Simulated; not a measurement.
Spin states of W(O)2Cl ([O]=[W](=[O])[Cl]). Each multiplicity (2, 4) was relaxed separately from this start (or a copy with other small noise):

```xyz
4

W      0.0919    -0.0362     0.0927
O      1.6494    -0.4747    -0.3760
O     -0.6966    -0.8295     1.3909
Cl    -1.0448     1.3404    -1.1076
```

Charge 0. Energies are electronic, without zero-point terms. Only these multiplicities were tried. The multiplicity alone is fixed; the spatial state is the one that the search reached.

Problem. What spin state does PBE0/def2-TZVP with def2 ECPs (unrestricted) prefer here?

Solution. Doublet < quartet. The doublet lies lowest; the quartet follows 66.6 kcal/mol above it.

| state | ΔE (kcal/mol) | <S²> | point group | bonding | Hessian |
|---|---|---|---|---|---|
| doublet | 0.0 | 0.76 | Cs | same bonds, pyramidal, angles summing to 350° | minimum |
| quartet | 66.6 | 3.76 | Cs | same bonds, trigonal planar | minimum |

- doublet: distances W1–O2 1.699 Å, W1–O3 1.699 Å, W1–Cl4 2.270 Å; angles at W1 110, 120, 120°.
- quartet: distances W1–O2 1.931 Å, W1–O3 1.683 Å, W1–Cl4 2.280 Å; angles at W1 117, 120, 123°.

Spin–orbit coupling is left out, which matters for heavy atoms.
